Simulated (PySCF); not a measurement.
Isomers of C2H6OSi. Gas-phase values, no solvent. One relaxed conformer stands for each flexible species; it need not be the lowest. Strings in code marks are SMILES.

All values below come from B3LYP-D3(BJ)/def2-TZVP run with PySCF 2.14.0. All candidates: neutral, multiplicity 1. B3LYP has the VWN-RPA correlation part, as in Gaussian. Excitations are Tamm–Dancoff values on a coarser integration grid. The basis has no diffuse functions, so Rydberg states are missing or too high.

```json
{
  "T1 excitation (TDA)": "3.71 eV",
  "HOMO": "-7.26 eV",
  "LUMO": "-1.13 eV"
}
```

Question: Identify which member has these values.
A. `C[Si@@H]1CO1`
B. `O/C=C/[SiH3]` (H–O–C–C torsion 0°)
C. `O=CC[SiH3]` (O–C–C–Si torsion 97°)
D. `O[C@@H]1C[SiH2]1` (H–O–C–Si torsion 142°)

Answer: C, `O=CC[SiH3]` (O–C–C–Si torsion 97°). The others give `O[C@@H]1C[SiH2]1` (H–O–C–Si torsion 142°): 4.81 eV, -6.66 eV, -0.05 eV; `O/C=C/[SiH3]` (H–O–C–C torsion 0°): 4.27 eV, -6.86 eV, -0.09 eV; `C[Si@@H]1CO1`: 5.24 eV, -7.20 eV, -0.12 eV
